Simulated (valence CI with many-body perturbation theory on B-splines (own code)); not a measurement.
## Fl XXXIII: fill in the table

Calculated by relativistic CI+MBPT: four valence electrons over a frozen Dirac-Fock core [Xe] 4f14 5d10, radial functions for each j: 7 s, 7 p, 7 d, 7 f, 4 g, 2 h, with the one-electron correlation potential Σ1, the two-electron term Σ2, the three-electron term Σ3, Breit, model QED; selected CI, second order for the rest, scaled by the run's own slope (own B-spline code, finite nucleus).

The last digits are not significant, and no measured levels were compared; by estimate large intervals hold to a few tenths of a per cent, small ones and those within an open d or f shell to about a per cent. The start configuration was taken from a lighter ion of the sequence.

| Level | E (cm⁻¹) |
| --- | --- |
| (5f5/2^4) J=4 | 0.0 |
| (5f5/2^4) J=2 | 21155 |
| (5f5/2^3 5f7/2) J=5 [a] | 63584 |
| (5f5/2^4) J=0 | 67049 |
| (5f5/2^3 5f7/2) J=4 [a] | 76589 |
| (5f5/2^3 5f7/2) J=1 [a] | ? |
| (5f5/2^3 5f7/2) J=6 [a] | 83914 |
| (5f5/2^3 5f7/2) J=3 [a] | 87497 |
| (5f5/2^3 5f7/2) J=2 [a] | 88328 |
| (5f5/2^3 5f7/2) J=7 | ? |
| (5f5/2^3 5f7/2) J=3 [b] | 90716 |
| (5f5/2^3 5f7/2) J=8 | ? |
| (5f5/2^3 5f7/2) J=2 [b] | ? |
| (5f5/2^3 6s) J=4 | 104700 |
| (5f5/2^3 5f7/2) J=5 [b] | 105870 |
| (5f5/2^3 5f7/2) J=4 [b] | ? |
| (5f5/2^3 6s) J=5 | ? |
| (5f5/2^3 5f7/2) J=1 [b] | 125930 |
| (5f5/2^3 5f7/2) J=4 [c] | 134930 |
| (5f5/2^3 6s) J=1 | 135990 |

Levels are named by their leading jj configuration (3d3/2^4 stands for four electrons in 3d with j = 3/2), which in mixed levels can hold well under half, so a name can repeat and another be missing. Letters in brackets count levels of one name in rising energy.

Question: The levels stand in rising order. What does the calculation give for the missing energies?

Answer: (5f5/2^3 5f7/2) J=1 [a] 80274; (5f5/2^3 5f7/2) J=7 88375; (5f5/2^3 5f7/2) J=8 91397; (5f5/2^3 5f7/2) J=2 [b] 97194; (5f5/2^3 5f7/2) J=4 [b] 117300; (5f5/2^3 6s) J=5 117860.

Time and hardware: the run behind this took 2.9 min of wall time on one thread of Intel Xeon at 2.3 GHz. The host was shared, so the time is rough.
